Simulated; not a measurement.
Ideal-gas functions of CH$_{6}$GeN (`[CH3][GeH][NH2]`) radical at 298.15 K and 1 bar, from a frequency run at PBE0-D4/def2-TZVP.

Molar mass 104.68 g/mol, point group C1 (symmetry number 1), electronic degeneracy 2, moments of inertia 36.908, 83.297, 112.627 u Å². Harmonic wavenumbers (cm⁻¹, unscaled): 114, 176, 251, 531, 542, 584, 632, 687, 780, 838, 887, 1240, 1446, 1451, 1579, 2038, 3056, 3148, 3159, 3559, 3656.

Use S(trans) = R[1.5 ln M + 2.5 ln T − 1.1517]; rotational temperatures θ = 24.2544 K / I; S(rot) = R[ln(√π/σ · √(T³/θAθBθC)) + 1.5]; for each mode x = 1.438777 ν̃/T, S = R[x/(eˣ − 1) − ln(1 − e⁻ˣ)] and H = RT x/(eˣ − 1); 1 cm⁻¹ = 0.0119627 kJ/mol; R = 8.31446 J/(mol·K).

Task: By hand: the entropy, in J/(mol·K).

Result: Translation 166.9. Rotation: θ = 0.6572, 0.2912, 0.2154 K, giving 101.5. Vibration, mode by mode: 13.39, 9.92, 7.21, 2.45, 2.35, 2.00, 1.66, 1.35, 0.94, 0.75, 0.62, 0.15, 0.06, 0.06, 0.04, 0.00, 0.00, 0.00, 0.00, 0.00, 0.00, in all 42.9. Electronic 5.8. Sum 317.1 J/(mol·K).

Task: By hand: H − E and G − E in kJ/mol, counted from the electronic energy.

Result: Zero-point energy ½ × 30354 × 0.0119627 = 181.6; thermal vibration 7.5; translation, rotation and pV give 4 RT = 9.9. H − E = 199.0 kJ/mol, and G − E = 199.0 − 298.15 × 317.1/1000 = 104.5 kJ/mol.

Vibration gives 14 % of the entropy, 13.4 J/(mol·K) of it from the mode under 150 cm⁻¹: soft modes count most, and the harmonic formula is weakest for them. The sum counts one conformer and one mirror image; others add a mixing term.

Wall times of runs on this molecule (9 atoms): PBE0-D4/def2-TZVP relaxation, 20 s; PBE0-D4/def2-TZVP vibrational analysis, 84 s. They ran on 4 threads of Arm Neoverse V1. The hosts were shared, and the program was a development build.
